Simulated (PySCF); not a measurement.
C₂H₈AlFO, singlet, geometry from GFN2-xTB (such geometries of metal compounds can be far from the true shape); PySCF with B3LYP/6-31G, polarisability by finite fields.

PySCF was given this input:
```python
from pyscf import gto, scf, dft

mol = gto.M(
    atom='''
Al    0.200979    0.171223   -0.000405
F     1.104581   -0.678874   -1.133715
C     0.761664    0.003247    1.910515
H     1.167319   -0.978499    2.171286
H    -0.053133    0.200576    2.611222
H     1.543972    0.724195    2.158769
C    -0.768301    1.793039   -0.651872
H    -1.632546    2.048212   -0.033979
H    -1.132294    1.711645   -1.680107
H    -0.123118    2.674398   -0.633272
O    -1.174336   -1.238798   -0.164103
H    -2.036444   -1.482419    0.180484
H    -0.853204   -1.881471   -0.804745
''',
    basis='6-31g',
    charge=0,
    spin=0,
    verbose=4,
)

mf = dft.RKS(mol)
mf.xc = 'b3lyp'
mf.conv_tol = 1e-11
mf.kernel()
h0, z, done = mf.get_hcore(), mol.intor('int1e_r')[2], []
def energy(F):
    f = mf.copy()
    f.scf_summary = {}
    f.get_hcore = lambda *a: h0 + F * z
    e = f.kernel(mf.make_rdm1())
    done.append(f.converged)
    return e
F = 0.02
alpha = -(energy(F) + energy(-F) - 2 * mf.e_tot) / F**2
print('alpha_zz =', alpha)
```

Question: Predict the main parts of the log of this PySCF run.

Answer: 
```
PySCF version 2.14.0

[INPUT] verbose = 4
[INPUT] num. atoms = 13
[INPUT] num. electrons = 50
[INPUT] charge = 0
[INPUT] spin (= nelec alpha-beta = 2S) = 0
[INPUT] symmetry False subgroup None
[INPUT] Mole.unit = angstrom
[INPUT] Symbol           X                Y                Z      unit          X                Y                Z       unit  Magmom
[...]
nuclear repulsion = 239.96221542532
number of shells = 43
number of NR pGTOs = 166
number of NR cGTOs = 65
basis = 6-31g
ecp = {}

******** <class 'pyscf.dft.rks.RKS'> ********
method = RKS
initial guess = minao
damping factor = 0
level_shift factor = 0
DIIS = <class 'pyscf.scf.diis.CDIIS'>
diis_start_cycle = 1
diis_space = 8
diis_damp = 0
SCF conv_tol = 1e-11
SCF conv_tol_grad = None
SCF max_cycles = 50
direct_scf = True
direct_scf_tol = 1e-13
XC library pyscf.dft.libxc version 7.1.2
    S. Lehtola, C. Steigemann, M. J. T. Oliveira, and M. A. L. Marques,  SoftwareX 7, 1–5 (2018)
XC functionals = b3lyp
    P. J. Stephens, F. J. Devlin, C. F. Chabalowski, and M. J. Frisch,  J. Phys. Chem. 98, 11623 (1994)
radial grids:
    Treutler-Ahlrichs [JCP 102, 346 (1995); DOI:10.1063/1.469408] (M4) radial grids

becke partition: Becke, JCP 88, 2547 (1988); DOI:10.1063/1.454033
pruning grids: <function nwchem_prune>
grids dens level: 3
symmetrized grids: False
atomic radii adjust function: <function treutler_atomic_radii_adjust>
small_rho_cutoff = 0
Set gradient conv threshold to 3.16228e-06
Initial guess from minao.
tot grids = 154224
init E= -498.576371048737
[...]
cycle= 1 E= -498.375821656776  delta_E= 0.201  |g|= 0.978  |ddm|= 2.85
[...]
cycle= 2 E= -498.184786845733  delta_E= 0.191  |g|= 1.43  |ddm|= 1.92
[...]
cycle= 3 E= -498.565048801608  delta_E= -0.38  |g|= 0.162  |ddm|=  1.2
[...]
cycle= 4 E= -498.570205833407  delta_E= -0.00516  |g|= 0.0353  |ddm|= 0.151
[...]
cycle= 5 E= -498.570450655721  delta_E= -0.000245  |g|= 0.00746  |ddm|= 0.026
[...]
cycle= 6 E= -498.570462053021  delta_E= -1.14e-05  |g|= 0.00135  |ddm|= 0.00576
[...]
cycle= 7 E= -498.570462396015  delta_E= -3.43e-07  |g|= 9.39e-05  |ddm|= 0.00129
[...]
cycle= 8 E= -498.570462399838  delta_E= -3.82e-09  |g|= 1.97e-05  |ddm|= 0.000223
[...]
cycle= 9 E= -498.570462399952  delta_E= -1.14e-10  |g|= 2.74e-06  |ddm|= 3.42e-05
[...]
cycle= 10 E= -498.570462399957  delta_E= -5e-12  |g|= 3.51e-07  |ddm|= 3.69e-06
[...]
Extra cycle  E= -498.570462399954  delta_E= 3.18e-12  |g|= 3.5e-07  |ddm|= 9.41e-07
converged SCF energy = -498.570462399954

******** <class 'pyscf.dft.rks.RKS'> ********
method = RKS
initial guess = minao
damping factor = 0
level_shift factor = 0
DIIS = <class 'pyscf.scf.diis.CDIIS'>
diis_start_cycle = 1
diis_space = 8
diis_damp = 0
SCF conv_tol = 1e-11
SCF conv_tol_grad = None
SCF max_cycles = 50
direct_scf = True
direct_scf_tol = 1e-13
XC library pyscf.dft.libxc version 7.1.2
    S. Lehtola, C. Steigemann, M. J. T. Oliveira, and M. A. L. Marques,  SoftwareX 7, 1–5 (2018)
XC functionals = b3lyp
    P. J. Stephens, F. J. Devlin, C. F. Chabalowski, and M. J. Frisch,  J. Phys. Chem. 98, 11623 (1994)
radial grids:
    Treutler-Ahlrichs [JCP 102, 346 (1995); DOI:10.1063/1.469408] (M4) radial grids

becke partition: Becke, JCP 88, 2547 (1988); DOI:10.1063/1.454033
pruning grids: <function nwchem_prune>
grids dens level: 3
symmetrized grids: False
atomic radii adjust function: <function treutler_atomic_radii_adjust>
small_rho_cutoff = 0
Overwritten attributes  get_hcore  of <class 'pyscf.dft.rks.RKS'>
Set gradient conv threshold to 3.16228e-06
init E= -498.57540229343
[...]
cycle= 1 E= -498.583613261528  delta_E= -0.00821  |g|= 0.0571  |ddm|= 0.505
[...]
cycle= 2 E= -498.583503114932  delta_E= 0.00011  |g|= 0.0759  |ddm|= 0.163
[...]
cycle= 3 E= -498.584729529634  delta_E= -0.00123  |g|= 0.00951  |ddm|= 0.0686
[...]
cycle= 4 E= -498.5847518858  delta_E= -2.24e-05  |g|= 0.00224  |ddm|= 0.0138
[...]
cycle= 5 E= -498.584752893502  delta_E= -1.01e-06  |g|= 0.000528  |ddm|= 0.00215
[...]
cycle= 6 E= -498.584752972055  delta_E= -7.86e-08  |g|= 7.25e-05  |ddm|= 0.000655
[...]
cycle= 7 E= -498.584752973235  delta_E= -1.18e-09  |g|= 4.05e-05  |ddm|= 0.000105
[...]
cycle= 8 E= -498.584752973629  delta_E= -3.94e-10  |g|= 3.37e-06  |ddm|= 3.52e-05
[...]
cycle= 9 E= -498.584752973633  delta_E= -4.09e-12  |g|= 1.53e-06  |ddm|= 5.75e-06
[...]
Extra cycle  E= -498.584752973635  delta_E= -1.82e-12  |g|= 2.16e-06  |ddm|= 2.6e-06
converged SCF energy = -498.584752973635

******** <class 'pyscf.dft.rks.RKS'> ********
method = RKS
initial guess = minao
damping factor = 0
level_shift factor = 0
DIIS = <class 'pyscf.scf.diis.CDIIS'>
diis_start_cycle = 1
diis_space = 8
diis_damp = 0
SCF conv_tol = 1e-11
SCF conv_tol_grad = None
SCF max_cycles = 50
direct_scf = True
direct_scf_tol = 1e-13
XC library pyscf.dft.libxc version 7.1.2
    S. Lehtola, C. Steigemann, M. J. T. Oliveira, and M. A. L. Marques,  SoftwareX 7, 1–5 (2018)
XC functionals = b3lyp
    P. J. Stephens, F. J. Devlin, C. F. Chabalowski, and M. J. Frisch,  J. Phys. Chem. 98, 11623 (1994)
radial grids:
    Treutler-Ahlrichs [JCP 102, 346 (1995); DOI:10.1063/1.469408] (M4) radial grids

becke partition: Becke, JCP 88, 2547 (1988); DOI:10.1063/1.454033
pruning grids: <function nwchem_prune>
grids dens level: 3
symmetrized grids: False
atomic radii adjust function: <function treutler_atomic_radii_adjust>
small_rho_cutoff = 0
Set gradient conv threshold to 3.16228e-06
init E= -498.565522506484
[...]
cycle= 1 E= -498.573608993085  delta_E= -0.00809  |g|= 0.0602  |ddm|= 0.502
[...]
cycle= 2 E= -498.573268406495  delta_E= 0.000341  |g|= 0.0876  |ddm|= 0.171
[...]
cycle= 3 E= -498.574686337861  delta_E= -0.00142  |g|= 0.00827  |ddm|= 0.0737
[...]
cycle= 4 E= -498.574705120029  delta_E= -1.88e-05  |g|= 0.00246  |ddm|= 0.014
[...]
cycle= 5 E= -498.574706472735  delta_E= -1.35e-06  |g|= 0.000518  |ddm|= 0.0024
[...]
cycle= 6 E= -498.574706551167  delta_E= -7.84e-08  |g|= 4.64e-05  |ddm|= 0.00064
[...]
cycle= 7 E= -498.574706551758  delta_E= -5.9e-10  |g|= 2.77e-05  |ddm|= 9.49e-05
[...]
cycle= 8 E= -498.574706551958  delta_E= -2e-10  |g|= 3.35e-06  |ddm|= 2.54e-05
[...]
cycle= 9 E= -498.574706551962  delta_E= -4.32e-12  |g|= 7.17e-07  |ddm|= 5.04e-06
[...]
Extra cycle  E= -498.574706551964  delta_E= -1.36e-12  |g|= 9.7e-07  |ddm|= 1.29e-06
converged SCF energy = -498.574706551964
alpha_zz = 46.33681422660629
```
